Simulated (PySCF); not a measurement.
**Vibration and rotation of PaC**

ROHF-SCS-MP2 constants of PaC, quartet, about 1.5 electrons in the 5f shell (Mulliken), real f orbitals that mix terms (PySCF, spin-free X2C with a Gaussian nucleus, basis sets Pa ANO-RCC-VDZP, C ANO-RCC-VDZP; masses 231.0359 and 12.0000 u):

- ωe: 927.6 cm⁻¹
- ωexe: 2.85 cm⁻¹
- Be: 0.40965 cm⁻¹
- αe: 0.00182 cm⁻¹
- D (centrifugal): 3.2e-07 cm⁻¹

(1) Give the vibrational terms G(v) and spacings up to v = 6.

Correlated steps freeze 35 core orbitals. Spin–orbit coupling is left out, which matters for elements this heavy, above all for dissociation energies. With d or f electrons several states lie close, and the lowest PBE0 determinant need not be the measured ground state.

Results:

(1) G(v) = ωe(v+½) − ωexe(v+½)².

| v | G(v) (cm⁻¹) | G(v) − G(v−1) | Bv (cm⁻¹) |
| --- | --- | --- | --- |
| 0 | 463.1 |  | 0.4087 |
| 1 | 1385.0 | 921.9 | 0.4069 |
| 2 | 2301.2 | 916.2 | 0.4051 |
| 3 | 3211.7 | 910.5 | 0.4033 |
| 4 | 4116.5 | 904.8 | 0.4015 |
| 5 | 5015.6 | 899.1 | 0.3996 |
| 6 | 5909.0 | 893.4 | 0.3978 |
